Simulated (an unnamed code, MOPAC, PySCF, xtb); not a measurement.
Breaking a bond: InCl, singlet.

Methods: RHF/def2-SVP, def2 effective core potentials past Kr (PySCF); UHF/def2-SVP, def2 effective core potentials past Kr (PySCF); RKS-BLYP = restricted BLYP/def2-SVP, def2 effective core potentials past Kr (PySCF 2.14.0); UKS-BLYP = unrestricted BLYP/def2-SVP, def2 effective core potentials past Kr run with PySCF 2.14.0; RKS-TPSSh = restricted TPSSh/def2-SVP, def2 effective core potentials past Kr run with PySCF; UKS-TPSSh = unrestricted TPSSh/def2-SVP, def2 effective core potentials past Kr (PySCF); UKS-r2SCAN = unrestricted r2SCAN/def2-SVP, def2 effective core potentials past Kr run with PySCF; RKS-PBE = restricted PBE/def2-SVP, def2 effective core potentials past Kr (unnamed code); UKS-PBE = unrestricted PBE/def2-SVP, def2 effective core potentials past Kr in the unnamed code; RMP2 = PySCF with MP2 on RHF/def2-SVP, 9 core orbitals frozen, def2 effective core potentials past Kr; RCCSD(T) = PySCF with CCSD(T) on RHF/def2-SVP, 9 core orbitals frozen, def2 effective core potentials past Kr; UMP2 = MP2 on UHF/def2-SVP, 9 core orbitals frozen, def2 effective core potentials past Kr run with PySCF 2.14.0; CASSCF(10,8)/def2-SVP, def2 effective core potentials past Kr (PySCF); PM3, restricted, heats of formation (MOPAC); PM7, restricted, heats of formation (MOPAC); GFN1-xTB (xtb); RHF/3-21G = restricted Hartree-Fock/3-21G (PySCF); UHF/3-21G = unrestricted Hartree-Fock/3-21G run with PySCF.

Minimum and curvature come from a quartic fit to the scan points round the minimum, the wavenumber from the most abundant isotopes. The energy at the longest distance isn't given for restricted Hartree-Fock, DFT, MP2 and CCSD(T), nor where a curve turns over. For PM3 and PM7 it is that of the restricted form, not of separated neutral atoms.

| method | R at the minimum / Å | force constant / mdyn Å⁻¹ | E(7.26 Å) − E(min) / mEh | harmonic wavenumber / cm⁻¹ |
|---|---|---|---|---|
| RHF | 2.442 | 1.66 | — | 324 |
| UHF | 2.442 | 1.66 | 122.1 | 324 |
| RKS-BLYP | 2.469 | 1.50 | — | 308 |
| UKS-BLYP | 2.469 | 1.50 | 130.2 | 308 |
| RKS-TPSSh | 2.440 | 1.64 | — | 322 |
| UKS-TPSSh | 2.440 | 1.64 | 140.7 | 322 |
| UKS-r2SCAN | 2.429 | 1.70 | 140.3 | 328 |
| RKS-PBE | 2.448 | 1.60 | — | 318 |
| UKS-PBE | 2.448 | 1.60 | 136.8 | 318 |
| RMP2 | 2.415 | 1.85 | — | 342 |
| RCCSD(T) | 2.423 | 1.80 | — | 338 |
| UMP2 | 2.415 | 1.85 | 156.6 | 342 |
| CASSCF(10,8) | 2.446 | 1.69 | 140.7 | 327 |
| PM3 | 2.403 | 0.386 | 185.4 | 156 |
| PM7 | 2.424 | 2.11 | 163.6 | 366 |
| GFN1-xTB | 2.607 | 1.12 | 132.9 | 266 |
| RHF/3-21G | 2.505 | 1.46 | — | 304 |
| UHF/3-21G | 2.505 | 1.46 | — | 304 |

Dashes: not given.

The restricted form behind RHF, RKS-BLYP, RKS-TPSSh, RKS-PBE, RMP2, PM3, PM7, RHF/3-21G keeps the bonding electrons paired and can't separate into open-shell fragments. The unrestricted determinant behind UHF, UMP2 is spin-contaminated at 4.31 to 7.26 Å (<S²> up to 1.0, against 0.00 for a pure singlet). At the longest distance RKS-BLYP, UKS-BLYP, RKS-TPSSh, UKS-TPSSh, UKS-r2SCAN leaves fractional charges on the fragments, a sign of delocalisation error or of the restricted form. The unrestricted determinant behind UKS-BLYP, UKS-PBE is spin-contaminated at 4.82 to 7.26 Å (<S²> up to 0.6, against 0.00 for a pure singlet). The unrestricted determinant behind UKS-TPSSh, UKS-r2SCAN is spin-contaminated at 4.31 to 7.26 Å (<S²> up to 0.6, against 0.00 for a pure singlet). The T1 diagnostic of CCSD on the restricted reference of RMP2, RCCSD(T) exceeds 0.045 at 4.82 to 7.26 Å.
